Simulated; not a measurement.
Values are calculated unless marked as measured or tabulated.
Md LXXXVIII, configuration [Ne] 3s2 3p2 (the NIST ground configuration). Level of theory: scalar-relativistic Kohn-Sham, PBE, spin-unpolarised, spherical densities, point nucleus (a radial shooting solver on a logarithmic mesh with Libxc functionals).

Normalised radial functions P(r) = r R(r), r in bohr:

r	2s
0.00116	1.7081
0.00144	1.9038
0.001787	2.1014
0.0022	2.2841
0.002731	2.4517
0.003362	2.5729
0.004173	2.6309
0.005179	2.5865
0.006377	2.4102
0.007914	2.0482
0.009744	1.4935
0.01209	0.6839
0.01501	-0.3512
0.01848	-1.5014
0.02293	-2.7305
0.02824	-3.7704
0.03505	-4.4846
0.04349	-4.6409
0.05355	-4.2052
0.06646	-3.2672
0.08183	-2.1694
0.1016	-1.1548
0.126	-0.4775
0.1552	-0.1523
0.1926	-0.0321
0.2371	-0.0046
0.2943	-0.0004
0.3653	0.0000

2s: eigenvalue -37042 eV, 1 radial node at r = 0.0140 bohr, <r> = 0.0489 bohr, 90 % of the charge inside 0.0767 bohr.

Cost: the calculation behind this took 0.07 s of wall time on one thread (processor not recorded).
